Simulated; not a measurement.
Two members of one family (Same ligands, another metal), computed with an electronic-structure code in the gas phase; def2 core potentials for Au, no spin–orbit coupling. The two geometries come from different levels. Binding counts from free atoms in the multiplicity of their measured ground term, without zero-point energy. Names give formal oxidation states. A dash marks a value that wasn't run or was left out as unsound. The structures are stationary points that may keep the symmetry of their start.

First: Cu(CO)(OMe) (singlet, charge 0, PBE-D4/def2-SVP geometry).

| atom | x (Å) | y (Å) | z (Å) |
| --- | --- | --- | --- |
| Cu1 | 0.345 | 0.790 | 0.951 |
| C2 | 0.401 | 1.257 | 2.652 |
| O3 | 0.399 | 1.500 | 3.780 |
| O4 | 0.282 | 0.319 | -0.737 |
| C5 | -0.239 | -0.728 | -1.481 |
| H6 | -1.352 | -0.831 | -1.386 |
| H7 | 0.194 | -1.726 | -1.209 |
| H8 | -0.030 | -0.581 | -2.570 |

| level | HOMO (eV) | LUMO (eV) | gap (eV) | vertical IE (eV) | vertical triplet (eV) | binding per atom (eV) |
| --- | --- | --- | --- | --- | --- | --- |
| BLYP-D4/def2-TZVP | -5.36 | -3.02 | 2.35 | – | – | 4.18 |
| r2SCAN-D4/def2-TZVP | -5.65 | -3.00 | 2.65 | 8.61 | 3.28 | 4.17 |
| B3LYP-D4/def2-TZVP | -6.40 | -2.55 | 3.85 | – | – | 4.07 |
| PBE0-D4/def2-SVP | -6.25 | -2.14 | 4.11 | – | – | 4.15 |
| PBE0-D4/def2-TZVP | -6.56 | -2.30 | 4.26 | 8.53 | 3.23 | 4.08 |

Metal–donor distances: 1 × C 1.76 Å, 1 × O 1.75 Å.

Second: Au(CO)(OMe) (singlet, charge 0, r2SCAN-D4/def2-SVP geometry).

Cartesian coordinates in Å:
```
Au 0.9249 0.7464 0.5196
C 2.6596 1.4291 0.4272
O 3.7329 1.8010 0.2971
O -0.8732 0.0520 0.6437
C -1.4680 -0.8178 -0.2797
H -1.5707 -0.3724 -1.2906
H -2.4856 -1.0633 0.0753
H -0.9200 -1.7750 -0.3926
```

Problem. Estimate how these quantities change from the first to the second (second minus first).

Solution. 
| level | Δ HOMO (eV) | Δ LUMO (eV) | Δ gap (eV) | Δ vertical IE (eV) | Δ vertical triplet (eV) | Δ binding per atom (eV) |
| --- | --- | --- | --- | --- | --- | --- |
| BLYP-D4/def2-TZVP | -0.29 | 0.23 | 0.52 | – | – | -0.05 |
| r2SCAN-D4/def2-TZVP | -0.32 | 0.27 | 0.59 | 0.31 | 0.62 | -0.04 |
| B3LYP-D4/def2-TZVP | -0.39 | 0.25 | 0.64 | – | – | -0.03 |
| PBE0-D4/def2-SVP | -0.56 | 0.12 | 0.68 | – | – | -0.07 |
| PBE0-D4/def2-TZVP | -0.41 | 0.26 | 0.67 | 0.37 | 0.69 | -0.01 |

Metal–donor distances: 1 × C 1.87 Å, 1 × O 1.93 Å.

Wall times with 8 atoms in the input: PBE0-D4/def2-SVP single point (2 runs), 1.1 s each; BLYP-D4/def2-TZVP single point (2 runs), 1.7 to 1.9 s each; B3LYP-D4/def2-TZVP single point (2 runs), 2 to 2.5 s each; PBE0-D4/def2-TZVP single point (6 runs), 1.9 to 14 s each; r2SCAN-D4/def2-TZVP single point (6 runs), 3.2 to 30 s each; PBE-D4/def2-SVP relaxation, 16 s; r2SCAN-D4/def2-SVP relaxation, 17 s. They ran on 4 threads of Arm Neoverse V1 or Arm Neoverse V2. Launch command: `dft run in.yaml --threads 4 --pin off --events-out ev --progress --plain --max-ram 3916MiB`. The times give a sense of scale, and aren't a controlled comparison. The hosts were shared, and the program was a development build.
